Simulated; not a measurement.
Consider the ligand exchange at the Si–N bond: `NC(O)N[SiH3]` + `BO[SiH2]S` → `BO[SiH2]S[SiH3]` + `NC(N)O`.

Calculated with an electronic-structure code (gas phase, PBE0-D4/def2-TZVP geometries, no zero-point term in ΔE). CCSD(T)/CBS adds triple-zeta CCSD(T) − MP2 to the extrapolated MP2 energy (def2 sets, frozen cores). DFT in def2-TZVPP. B3LYP here is the variant with VWN-RPA as its local correlation; programs differ in this. Each species was taken in one conformer, which may not be the lowest.

Q: Is it downhill or uphill in electronic energy at CCSD(T)/CBS, and by how much? (Best estimate.)

A: The calculation gave: Downhill: ΔE = -17.1 kJ/mol.

Q: What do these levels give: r2SCAN-D4, PBE0-D4, B3LYP-D4, ωB97X-V, ωB97M-V, B2PLYP, r2SCAN, PBE0, B3LYP, HF/def2-QZVPP, MP2/def2-QZVPP, CCSD/CBS(def2)? (Best estimate.)

A: The calculation gave: r2SCAN-D4 -19.6, PBE0-D4 -22.6, B3LYP-D4 -14.5, ωB97X-V -14.4, ωB97M-V -15.0, B2PLYP -11.0, r2SCAN -19.0, PBE0 -19.7, B3LYP -9.1, HF/def2-QZVPP -3.7, MP2/def2-QZVPP -18.4, CCSD/CBS(def2) -15.0 kJ/mol.

Largest T1 diagnostic among the species: 0.013.

The D4 term adds −5.5 kJ/mol with B3LYP and −2.9 kJ/mol with PBE0; it sums over pairs of atoms, weighted by their polarisabilities, and B3LYP, whose exchange is more repulsive, gets the larger term. In def2-TZVPP, CCSD(T) changes the Hartree–Fock value by −8.1 kJ/mol (the triples alone add −2.1 kJ/mol) and MP2 changes it by −11.6 kJ/mol.

Wall-clock times of runs on species here (9 to 13 atoms): PBE0-D4/def2-TZVPP single point (4 runs), 2.1 to 4.7 s each; wB97X-V/def2-TZVPP single point (4 runs), 4.7 to 12 s each; MP2/def2-QZVPP single point (4 runs), 15 to 35 s each; CCSD(T)/def2-TZVPP single point (4 runs), 63 s to 4.5 min each. They ran on 2 to 4 threads of various AMD EPYC, Arm Neoverse and Intel Xeon processors. The hosts were shared with other jobs. The program was a development build.
